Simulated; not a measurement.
Ideal-gas functions of CH3Cl2FOSi, SMILES `CO[Si](F)(Cl)Cl` at 500 K and 1 bar, from a frequency run at PBE0-D4/def2-TZVP.

Molar mass 149.02 g/mol, point group C1 (symmetry number 1), electronic degeneracy 1, moments of inertia 246.722, 319.475, 411.96 u Å². Harmonic wavenumbers (cm⁻¹, unscaled): 60, 82, 128, 170, 223, 266, 323, 346, 509, 650, 822, 940, 1160, 1183, 1221, 1483, 1496, 1500, 3044, 3118, 3149.

Use S(trans) = R[1.5 ln M + 2.5 ln T − 1.1517]; rotational temperatures θ = 24.2544 K / I; S(rot) = R[ln(√π/σ · √(T³/θAθBθC)) + 1.5]; for each mode x = 1.438777 ν̃/T, S = R[x/(eˣ − 1) − ln(1 − e⁻ˣ)] and H = RT x/(eˣ − 1); 1 cm⁻¹ = 0.0119627 kJ/mol; R = 8.31446 J/(mol·K).

Q: By hand: the entropy, in J/(mol·K).

A: Translation 182.0. Rotation: θ = 0.0983, 0.0759, 0.0589 K, giving 126.9. Vibration, mode by mode: 22.93, 20.34, 16.67, 14.34, 12.14, 10.74, 9.22, 8.69, 5.85, 4.22, 2.86, 2.19, 1.32, 1.25, 1.15, 0.62, 0.60, 0.60, 0.01, 0.01, 0.01, in all 135.8. Electronic 0.0. Sum 444.7 J/(mol·K).

Q: By hand: H − E and G − E in kJ/mol, counted from the electronic energy.

A: Zero-point energy ½ × 21873 × 0.0119627 = 130.8; thermal vibration 32.1; translation, rotation and pV give 4 RT = 16.6. H − E = 179.5 kJ/mol, and G − E = 179.5 − 500 × 444.7/1000 = -42.9 kJ/mol.

Vibration gives 31 % of the entropy, 59.9 J/(mol·K) of it from the modes under 150 cm⁻¹: soft modes count most, and the harmonic formula is weakest for them. The sum counts one conformer and one mirror image; others add a mixing term.

Wall-clock times of runs on this molecule (9 atoms): PBE0-D4/def2-TZVP relaxation, 23 s; PBE0-D4/def2-TZVP vibrational analysis, 1.7 min. They ran on 4 threads (processor not recorded). The program was a development build.
